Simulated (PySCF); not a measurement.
Computed structure and properties of Nd(NCS)2

System: Nd(NCS)2 (singlet in the valence; each metal's 4f electrons, 4 of them, lie in its core potential, out of spins and levels); start: template (C2v). Method: PySCF 2.14.0, RKS PBE0, Nd lcecp-0-SVP with ECP50, N def2-SVP, C def2-SVP, S def2-SVP; non-relativistic Hamiltonian with scalar-relativistic core potentials where named; density fitting; no spin-orbit coupling.

Input of the relaxation:

```python
mol = gto.M(atom='''
Nd     0.00000     0.00000    -0.79737
N      2.32800    -0.00000     0.24453
C      3.41420    -0.00000     0.73063
S      4.88380    -0.00000     1.38823
N     -2.32800     0.00000     0.24453
C     -3.41420     0.00000     0.73063
S     -4.88380     0.00000     1.38823''',
    basis={'Nd': 'lcecp-0-SVP', 'N': 'def2-SVP', 'C': 'def2-SVP', 'S': 'def2-SVP'},
    ecp={'Nd': 'lcecp-0-SVP'},
    charge=0, spin=0)
mf = dft.RKS(mol, xc='PBE0')
mf.grids.atom_grid = (50, 194)  # f atoms: unpruned, at least (60, 302)
mf = mf.density_fit()  # fitting sets: Nd AutoAux, N def2-universal-JKFIT, C def2-universal-JKFIT, S def2-universal-JKFIT
mf.conv_tol = 1e-08; mf.max_cycle = 55
mf.kernel(dm0)  # dm0: converged density of the start geometry
# quasi-Newton relaxation in Cartesian coordinates to a largest gradient under 0.00045 Eh/bohr, steps kept in the point group
```

Run from Python with OMP_NUM_THREADS=2; the lines above give its settings. Where DIIS fails, smearing, a level shift and second-order steps follow.
It took 64 s on 2 threads of Arm Neoverse V1 (shared host), from the converged density of the start.

Course of the relaxation:

| step | energy above end (eV) | largest force component within the symmetry (eV/Å) |
| --- | --- | --- |
| 0 | 0.2351 | 1.622 |
| 1 | 0.1011 | 0.783 |
| 2 | 0.0049 | 0.328 |
| 3 | 0.0032 | 0.035 |
| 4 | 0.0028 | 0.039 |
| 5 | 0.0016 | 0.143 |
| 6 | 0.0003 | 0.128 |
| 7 | 0.0000 | 0.033 |
| 8 | 0.0000 | 0.007 |

Relaxed geometry (C2v):

```xyz
7

Nd    0.0000    0.0000   -0.8018
N     2.1552    0.0000    0.2244
C     3.2393    0.0000    0.7361
S     4.6850    0.0000    1.4051
N    -2.1552    0.0000    0.2244
C    -3.2393    0.0000    0.7361
S    -4.6850    0.0000    1.4051
```

| contact | Å |
| --- | --- |
| Nd1–N2 (NCS) | 2.387 |
| Nd1–N5 (NCS) | 2.387 |

On the finer grid (75, 302):

```json
{
  "HOMO": "not given (4f levels lie in the core)",
  "LUMO": "not given (4f levels lie in the core)",
  "Dipole about the centre of mass": "8.40 D",
  "Set of Mulliken populations of Nd1 outside the core potential": "s 2.11, p 6.11, d 0.60, f 0.03",
  "D3(BJ) dispersion energy (not in the energies)": "-0.188 eV"
}
```

```
atom  Mulliken (e)  Löwdin (e)  spin (e)
 Nd1          1.15        0.98      0.00
  N2         -0.38       -0.33      0.00
  C3          0.03       -0.13      0.00
  S4         -0.23       -0.03      0.00
  N5         -0.38       -0.33      0.00
  C6          0.03       -0.13      0.00
  S7         -0.23       -0.03      0.00
```

The 4f levels lie in the core potential and are missing. Their spin isn't counted.

On the grid (50, 194), as all that follows. Harmonic modes: a minimum within the noise of the softest modes; lowest 16 cm⁻¹ (negative: unstable), highest 2127 cm⁻¹, zero-point energy 0.553 eV.

Taking off one NCS (charge -1, singlet; the rest: singlet) in vacuum, both parts rigid, costs 6.58 eV; the small basis without counterpoise inflates it. Most of it is the attraction of opposite charges; other ways to part are cheaper, and one spin state was tried for the rest.

Rigid scan of NCS along the line from its metal:

```json
{"distance to N2 (Å)": "2.09", "energy (eV)": "0.641"}
{"distance to N2 (Å)": "2.19", "energy (eV)": "0.250"}
{"distance to N2 (Å)": "2.29", "energy (eV)": "0.055"}
{"distance to N2 (Å)": "2.39", "energy (eV)": "0.000"}
{"distance to N2 (Å)": "2.49", "energy (eV)": "0.042"}
{"distance to N2 (Å)": "2.59", "energy (eV)": "0.150"}
{"distance to N2 (Å)": "2.79", "energy (eV)": "0.475"}
{"distance to N2 (Å)": "3.09", "energy (eV)": "1.058"}
{"distance to N2 (Å)": "3.49", "energy (eV)": "1.791"}
{"distance to N2 (Å)": "3.99", "energy (eV)": "2.524"}
```

One start shape was tried, so this needn't be the lowest isomer.

An lcecp potential fixes the number of 4f electrons, so in runs with it no electron can move into or out of that shell; real Nd(II) is rare or takes another configuration.
